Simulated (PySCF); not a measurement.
trans-RuCl2(CO)4, C₄Cl₂O₄Ru: shieldings with and without spin–orbit coupling

Geometry:
```json
{"atom": "Ru1", "x (Å)": "0.008", "y (Å)": "-0.008", "z (Å)": "0.003"}
{"atom": "Cl2", "x (Å)": "0.055", "y (Å)": "-0.002", "z (Å)": "2.407"}
{"atom": "Cl3", "x (Å)": "-0.041", "y (Å)": "-0.007", "z (Å)": "-2.401"}
{"atom": "C4", "x (Å)": "1.965", "y (Å)": "-0.020", "z (Å)": "-0.036"}
{"atom": "O5", "x (Å)": "3.095", "y (Å)": "-0.027", "z (Å)": "-0.060"}
{"atom": "C6", "x (Å)": "-1.949", "y (Å)": "0.003", "z (Å)": "0.031"}
{"atom": "O7", "x (Å)": "-3.079", "y (Å)": "0.008", "z (Å)": "0.041"}
{"atom": "C8", "x (Å)": "0.021", "y (Å)": "1.949", "z (Å)": "0.002"}
{"atom": "O9", "x (Å)": "0.032", "y (Å)": "3.079", "z (Å)": "0.000"}
{"atom": "C10", "x (Å)": "-0.002", "y (Å)": "-1.966", "z (Å)": "0.015"}
{"atom": "O11", "x (Å)": "-0.007", "y (Å)": "-3.096", "z (Å)": "0.028"}
```

Level of theory for the GIAO shieldings: PBE0/pcSseg-1 (x2c-TZVPall-2c with s functions decontracted on Ru, pcSseg-1 with s functions decontracted on Cl), isolated molecule, Gaussian nuclear model, PBE0-D3(BJ)/def2-SVP geometry (PySCF integrals, density fitting).

Equivalent atoms are averaged.

Isotropic shieldings, spin-free X2C:
```tsv
atoms	σ (ppm)
Ru1	-1301
Cl2/Cl3	1467.1
O5/O7/O9/O11	-89.3
C4/C6/C8/C10	-25.8
```

Task: What does spin–orbit coupling add to each value?

Result: 
```json
{"atoms": "Ru1", "place against the nearest atom past Zn": "itself", "spin change": "+559", "σ, full (ppm)": "-741"}
{"atoms": "Cl2/Cl3", "place against the nearest atom past Zn": "bonded", "spin change": "+16.3", "σ, full (ppm)": "1483.4"}
{"atoms": "O5/O7/O9/O11", "place against the nearest atom past Zn": "2 bonds away", "spin change": "+1.8", "σ, full (ppm)": "-87.6"}
{"atoms": "C4/C6/C8/C10", "place against the nearest atom past Zn": "bonded", "spin change": "+13.4", "σ, full (ppm)": "-12.5"}
```

Spin change: spin–orbit X2C less spin-free X2C; at a heavy nucleus it also holds the spin-dependent field terms, which shield all compounds of the element alike (a few ppm at F already). At C4/C6/C8/C10 (bonded): shielded by 13.4 ppm, so its chemical shift falls against a spin-free estimate.

Task: How much does spin–orbit coupling lower the total energy, and what happens to the HOMO–LUMO gap?

Result: With screened-nuclear spin–orbit coupling the energy falls by 9.7 eV, nearly all of it in the cores of the heavy atoms; the gap goes from 4.80 to 4.75 eV.

Of two timed runs behind this (inputs of 11 atoms), the shorter took 3.5 min of wall time and the longer 12 min, on one thread of Arm Neoverse V2. The hosts were shared with other jobs, which can slow a run.
